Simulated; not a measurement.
Series BMe2X: PBE0-D4/def2-SVP single points on relaxed structures, gas phase. Binding counts from free atoms in the multiplicity of their measured ground term, without zero-point energy. The structures are stationary points that may keep the symmetry of their start.

```tsv
species	atoms	state	geometry	HOMO (eV)	LUMO (eV)	gap (eV)	binding per atom (eV)	point group (within 0.1 Å)
BMe2(CCH) (C4H7B)	12	singlet	PBE0-D4/def2-SVP	-7.67	-1.33	6.33	4.41	C2
BMe2(CH2SiH3) (C3H11BSi)	16	singlet	PBE0-D4/def2-SVP	-8.37	-0.35	8.03	3.87	C1
BMe2(iPr) (C5H13B)	19	singlet	PBE-D4/def2-SVP	-7.75	-0.16	7.60	4.14	C1
```

The gap (eV) runs from 6.33 (BMe2(CCH)) to 8.03 (BMe2(CH2SiH3)).

Cost: 9 of the runs behind this took 0.96 to 64 s of wall time each (median 4.1 s), on 2 to 4 threads of AMD EPYC 7R13 or Arm Neoverse V1. Shared hosts; development build.
